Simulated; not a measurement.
## Nudged elastic band run: GeH6O4

The input (input.yaml):

```yaml
crystal:
  periodic: [false, false, false]
  atoms:
    - { symbol: Ge, position_ang: [-0.467062, -0.251002, -0.18193] }
    - { symbol: O, position_ang: [-0.463498, 0.335815, 1.488887] }
    - { symbol: H, position_ang: [-0.862554, 1.214797, 1.560789] }
    - { symbol: O, position_ang: [0.931627, 0.195656, -1.159953] }
    - { symbol: H, position_ang: [1.6714, -0.416305, -1.038798] }
    - { symbol: O, position_ang: [-1.870165, 0.495215, -0.950428] }
    - { symbol: H, position_ang: [-1.766738, 0.558513, -1.910271] }
    - { symbol: O, position_ang: [-0.470274, -2.013759, -0.087131] }
    - { symbol: H, position_ang: [-0.952647, -2.334134, 0.687879] }
    - { symbol: H, position_ang: [2.289593, 1.622862, 2.728441] }
    - { symbol: H, position_ang: [1.680718, 1.260145, 2.446313] }
basis:
  gaussian: { orbitals: def2-SVP }
hamiltonian:
  xc: b3lyp
neb:
  order_check: false
  images: 9
  f_tol: 0.05
  max_iterations: 60
  final_atoms:
    - { symbol: Ge, position_ang: [1.01397586, 0.29136647, -0.18503147] }
    - { symbol: O, position_ang: [-1.63505768, -0.41615822, 1.88375622] }
    - { symbol: H, position_ang: [-1.53685006, 0.30601178, 1.22704253] }
    - { symbol: O, position_ang: [1.01438733, -0.37351129, -1.83263156] }
    - { symbol: H, position_ang: [0.63791942, -1.26463189, -1.86333528] }
    - { symbol: O, position_ang: [-0.51105398, 1.25109242, 0.0123012] }
    - { symbol: H, position_ang: [-0.84267594, 1.59265506, -0.83065687] }
    - { symbol: O, position_ang: [0.91075409, -0.9629027, 1.03701854] }
    - { symbol: H, position_ang: [0.00818535, -0.97593495, 1.44211171] }
    - { symbol: H, position_ang: [2.24526673, 1.18623204, -0.04589571] }
    - { symbol: H, position_ang: [-1.58445113, 0.03358429, 2.73911869] }
  initial_path:
    images:
      - { positions_ang: [[-0.467062, -0.251002, -0.18193], [-0.463498, 0.335815, 1.488887], [-0.862554, 1.214797, 1.560789], [0.931627, 0.195656, -1.159953], [1.6714, -0.416305, -1.038798], [-1.870165, 0.495215, -0.950428], [-1.766738, 0.558513, -1.910271], [-0.470274, -2.013759, -0.087131], [-0.952647, -2.334134, 0.687879], [2.289593, 1.622862, 2.728441], [1.680718, 1.260145, 2.446313]] }
      - { positions_ang: [[-0.3705505, -0.21006382, -0.14278596], [-0.38212963, 0.32340136, 1.61275937], [-0.88080075, 0.96706112, 1.74143836], [1.08512374, 0.15560686, -1.03419727], [1.75489498, -0.52017619, -0.92975678], [-1.67657915, 0.64070811, -0.9220082], [-1.77983363, 0.62416287, -1.73104592], [-0.51392232, -1.93577471, -0.14290182], [-0.98880505, -2.26765561, 0.64195426], [2.00254688, 1.61021122, 2.2602924], [1.47045544, 1.2803218, 2.23004955]] }
      - { positions_ang: [[-0.27403901, -0.16912565, -0.10364192], [-0.30076126, 0.31098773, 1.73663174], [-0.8990475, 0.71932524, 1.92208773], [1.23862048, 0.11555772, -0.90844154], [1.83838996, -0.62404738, -0.82071556], [-1.4829933, 0.78620123, -0.8935884], [-1.79292927, 0.68981274, -1.55182083], [-0.55757063, -1.85779043, -0.19867264], [-1.0249631, -2.20117723, 0.59602953], [1.71550075, 1.59756043, 1.7921438], [1.26019288, 1.30049859, 2.01378611]] }
      - { positions_ang: [[-0.17752751, -0.12818747, -0.06449788], [-0.21939289, 0.29857409, 1.86050411], [-0.91729425, 0.47158936, 2.10273709], [1.39211721, 0.07550858, -0.78268581], [1.92188494, -0.72791857, -0.71167434], [-1.28940745, 0.93169434, -0.8651686], [-1.8060249, 0.75546261, -1.37259575], [-0.60121895, -1.77980614, -0.25444347], [-1.06112115, -2.13469884, 0.55010479], [1.42845463, 1.58490965, 1.32399519], [1.04993032, 1.32067539, 1.79752266]] }
      - { positions_ang: [[-0.08101601, -0.0872493, -0.02535384], [-0.13802452, 0.28616046, 1.98437648], [-0.93554099, 0.22385348, 2.28338645], [1.54561395, 0.03545944, -0.65693007], [2.00537991, -0.83178976, -0.60263312], [-1.0958216, 1.07718746, -0.83674881], [-1.81912054, 0.82111248, -1.19337067], [-0.64486726, -1.70182185, -0.31021429], [-1.0972792, -2.06822046, 0.50418006], [1.1414085, 1.57225886, 0.85584659], [0.83966775, 1.34085218, 1.58125922]] }
      - { positions_ang: [[0.01549549, -0.04631112, 0.0137902], [-0.05665614, 0.27374682, 2.10824885], [-0.95378774, -0.0238824, 2.46403581], [1.69911069, -0.0045897, -0.53117434], [2.08887489, -0.93566095, -0.4935919], [-0.90223575, 1.22268057, -0.80832901], [-1.83221617, 0.88676236, -1.01414558], [-0.68851558, -1.62383757, -0.36598511], [-1.13343725, -2.00174207, 0.45825532], [0.85436238, 1.55960808, 0.38769799], [0.62940519, 1.36102898, 1.36499577]] }
      - { positions_ang: [[0.21519156, 0.0212244, -0.02597414], [-0.37233645, 0.13576581, 2.06335032], [-1.07040021, 0.04209644, 2.21663716], [1.56216602, -0.07837402, -0.79146579], [1.7986838, -1.00145514, -0.76754057], [-0.8239994, 1.22836294, -0.64420297], [-1.63430812, 1.0279409, -0.97744784], [-0.36866164, -1.49165059, -0.08538438], [-0.90511273, -1.79658065, 0.6550266], [1.13254325, 1.48493287, 0.30097925], [0.18663393, 1.09554004, 1.63982035]] }
      - { positions_ang: [[0.41488764, 0.08875991, -0.06573847], [-0.68801676, -0.0022152, 2.0184518], [-1.18701267, 0.10807527, 1.9692385], [1.42522135, -0.15215833, -1.05175723], [1.5084927, -1.06724933, -1.04148925], [-0.74576304, 1.23404531, -0.48007693], [-1.43640008, 1.16911944, -0.9407501], [-0.04880771, -1.35946362, 0.19521635], [-0.67678821, -1.59141923, 0.85179788], [1.41072412, 1.41025766, 0.21426051], [-0.25613733, 0.83005111, 1.91464494]] }
      - { positions_ang: [[0.61458371, 0.15629543, -0.1055028], [-1.00369706, -0.14019621, 1.97355327], [-1.30362513, 0.17405411, 1.72183984], [1.28827668, -0.22594265, -1.31204868], [1.21830161, -1.13304351, -1.31543792], [-0.66752669, 1.23972768, -0.31595088], [-1.23849203, 1.31029798, -0.90405236], [0.27104622, -1.22727665, 0.47581708], [-0.44846369, -1.3862578, 1.04856916], [1.68890499, 1.33558245, 0.12754177], [-0.6989086, 0.56456217, 2.18946952]] }
      - { positions_ang: [[0.81427979, 0.22383095, -0.14526713], [-1.31937737, -0.27817721, 1.92865475], [-1.4202376, 0.24003295, 1.47444118], [1.151332, -0.29972697, -1.57234012], [0.92811051, -1.1988377, -1.5893866], [-0.58929033, 1.24541005, -0.15182484], [-1.04058398, 1.45147652, -0.86735461], [0.59090016, -1.09508968, 0.75641781], [-0.22013917, -1.18109638, 1.24534044], [1.96708586, 1.26090724, 0.04082303], [-1.14167986, 0.29907323, 2.4642941]] }
      - { positions_ang: [[1.01397586, 0.29136647, -0.18503147], [-1.63505768, -0.41615822, 1.88375622], [-1.53685006, 0.30601178, 1.22704253], [1.01438733, -0.37351129, -1.83263156], [0.63791942, -1.26463189, -1.86333528], [-0.51105398, 1.25109242, 0.0123012], [-0.84267594, 1.59265506, -0.83065687], [0.91075409, -0.9629027, 1.03701854], [0.00818535, -0.97593495, 1.44211171], [2.24526673, 1.18623204, -0.04589571], [-1.58445113, 0.03358429, 2.73911869]] }
```

Launched with:

```bash
$ dft run input.yaml --threads 4 --pin off --max-ram 5120MiB --backend cpu --events-out ev --progress --plain --runs-dir out
```

Output, in part (warnings, iteration lines, the closing report on the highest movable image, with atoms numbered from 0):

```
NEB end point (image 0): max|allowed force component| = 2.169e-2 eV/Å (the criterion of neb.relax_end_points is 1.000e-2)
NEB end point (image 10): max|allowed force component| = 2.374e-2 eV/Å (the criterion of neb.relax_end_points is 1.000e-2)
NEB iter   1: max|band force component| = 1.545e2 eV/Å  barrier→ = 30.3731 eV  barrier← = 30.6504 eV  Δτ_max = 0.2000 Å  (283 SCF iters)
NEB iter   2: max|band force component| = 3.838e1 eV/Å  barrier→ = 7.3045 eV  barrier← = 7.5817 eV  Δτ_max = 0.2000 Å  (276 SCF iters)
NEB iter   3: max|band force component| = 2.449e1 eV/Å  barrier→ = 3.3007 eV  barrier← = 3.5779 eV  Δτ_max = 0.2000 Å  (262 SCF iters)
NEB iter   4: max|band force component| = 8.863e0 eV/Å  barrier→ = 2.0914 eV  barrier← = 2.3686 eV  Δτ_max = 0.2000 Å  (262 SCF iters)
NEB iter   5: max|band force component| = 3.854e0 eV/Å  barrier→ = 2.1930 eV  barrier← = 2.4703 eV  Δτ_max = 0.2000 Å  (254 SCF iters)
NEB iter   6: max|band force component| = 2.852e0 eV/Å  barrier→ = 2.0815 eV  barrier← = 2.3588 eV  Δτ_max = 0.2000 Å  (259 SCF iters)
NEB iter   7: max|band force component| = 4.712e0 eV/Å  barrier→ = 1.9726 eV  barrier← = 2.2498 eV  Δτ_max = 0.1008 Å  (262 SCF iters)
NEB iter   8: max|band force component| = 1.462e0 eV/Å  barrier→ = 1.8981 eV  barrier← = 2.1753 eV  Δτ_max = 0.2000 Å  (248 SCF iters)
NEB iter   9: max|band force component| = 1.469e0 eV/Å  barrier→ = 1.8194 eV  barrier← = 2.0966 eV  Δτ_max = 0.1032 Å  (260 SCF iters)
NEB iter  10: max|band force component| = 7.321e-1 eV/Å  barrier→ = 1.7619 eV  barrier← = 2.0391 eV  Δτ_max = 0.1010 Å  (253 SCF iters)
NEB iter  11: max|band force component| = 6.208e-1 eV/Å  barrier→ = 1.4635 eV  barrier← = 1.7407 eV  Δτ_max = 0.1000 Å  (258 SCF iters)
NEB iter  12: max|band force component| = 1.001e0 eV/Å  barrier→ = 1.2262 eV  barrier← = 1.5034 eV  Δτ_max = 0.0501 Å  (241 SCF iters)
NEB iter  13: max|band force component| = 1.532e0 eV/Å  barrier→ = 1.0482 eV  barrier← = 1.3255 eV  CI = image 5  Δτ_max = 0.1008 Å  (234 SCF iters)
NEB iter  14: max|band force component| = 1.442e0 eV/Å  barrier→ = 1.1110 eV  barrier← = 1.3882 eV  CI = image 5  Δτ_max = 0.2000 Å  (238 SCF iters)
NEB iter  15: max|band force component| = 1.175e0 eV/Å  barrier→ = 1.6044 eV  barrier← = 1.8816 eV  CI = image 5  Δτ_max = 0.2000 Å  (240 SCF iters)
NEB iter  16: max|band force component| = 1.137e0 eV/Å  barrier→ = 1.9658 eV  barrier← = 2.2430 eV  CI = image 5  Δτ_max = 0.0997 Å  (247 SCF iters)
NEB iter  17: max|band force component| = 7.340e-1 eV/Å  barrier→ = 1.8608 eV  barrier← = 2.1380 eV  CI = image 5  Δτ_max = 0.1696 Å  (239 SCF iters)
NEB iter  18: max|band force component| = 4.197e-1 eV/Å  barrier→ = 1.8161 eV  barrier← = 2.0933 eV  CI = image 5  Δτ_max = 0.1985 Å  (239 SCF iters)
NEB iter  19: max|band force component| = 3.744e-1 eV/Å  barrier→ = 1.8112 eV  barrier← = 2.0884 eV  CI = image 5  Δτ_max = 0.1497 Å  (240 SCF iters)
NEB iter  20: max|band force component| = 7.215e-2 eV/Å  barrier→ = 1.8082 eV  barrier← = 2.0854 eV  CI = image 5  Δτ_max = 0.0394 Å  (229 SCF iters)
NEB iter  21: max|band force component| = 5.964e-2 eV/Å  barrier→ = 1.8070 eV  barrier← = 2.0842 eV  CI = image 5  Δτ_max = 0.0391 Å  (222 SCF iters)
NEB iter  22: max|band force component| = 2.921e-2 eV/Å  barrier→ = 1.8063 eV  barrier← = 2.0835 eV  CI = image 5  Δτ_max = 0.0000 Å  (459 SCF iters)
Total energy: -64791.96462214 eV, -2381.0607822926 hartree
Atom 0 at     0.026679    -0.025872     0.090906 Å, force    -0.012942     0.005544     0.017173 eV/Å
Atom 1 at    -0.655559     0.323773     1.924370 Å, force    -0.001063    -0.004345    -0.021223 eV/Å
Atom 2 at    -1.404535     0.943835     1.904869 Å, force     0.008885     0.005819     0.002349 eV/Å
Atom 3 at     1.162422     0.115739    -1.281106 Å, force    -0.007128    -0.013958     0.001378 eV/Å
Atom 4 at     1.787180    -0.623505    -1.287105 Å, force     0.010392     0.010200    -0.014363 eV/Å
Atom 5 at    -1.325378     0.916301    -0.564983 Å, force     0.010936     0.001596    -0.002154 eV/Å
Atom 6 at    -1.188543     1.063255    -1.512897 Å, force    -0.002765     0.001601     0.003525 eV/Å
Atom 7 at    -0.014966    -1.782118     0.306302 Å, force     0.007973    -0.013847     0.000571 eV/Å
Atom 8 at    -0.482260    -1.996917     1.126947 Å, force    -0.003150     0.005694     0.001861 eV/Å
Atom 9 at     1.287894     0.887912     1.136247 Å, force     0.014300     0.000342    -0.015999 eV/Å
Atom 10 at     0.527465     0.845399     1.740247 Å, force    -0.025438     0.001353     0.026880 eV/Å
Dipole moment:    -0.060763     0.057211     0.150304 e Å
```

It converged. Neighbouring images differ by up to 1.7 eV, so the band resolves the path poorly. A vibrational analysis at the climbing image gives one clearly imaginary mode, 1326i cm⁻¹: a first-order saddle point. The orbitals stay closed-shell, which can raise the energy where a bond breaks towards radicals; this wasn't checked here.

Final band (atoms are numbered from 1 in the order of the input):

```
image  path coordinate (Å)  energy (kJ/mol)  Ge1–O2 (Å)  H10–H11 (Å)  Ge1–H10 (Å)
    0                 0.00              0.0        1.77         0.76         4.43
    1                 0.78              0.4        1.77         0.76         4.13
    2                 1.55              5.3        1.77         0.76         3.60
    3                 2.33             23.7        1.78         0.76         2.98
    4                 3.11             75.2        1.81         0.77         2.43
    5                 3.89            174.3        1.99         0.97         1.88
    6                 4.95             15.0        2.53         1.83         1.55
    7                 6.01            -14.1        2.84         2.65         1.53
    8                 7.07            -22.6        3.15         3.51         1.53
    9                 8.13            -25.4        3.36         4.29         1.53
   10                 9.20            -26.7        3.43         4.87         1.53
```

Time of the run: 6.5 min on 4 threads of Arm Neoverse V2, with other jobs on the host, peak memory 0.31 GiB.
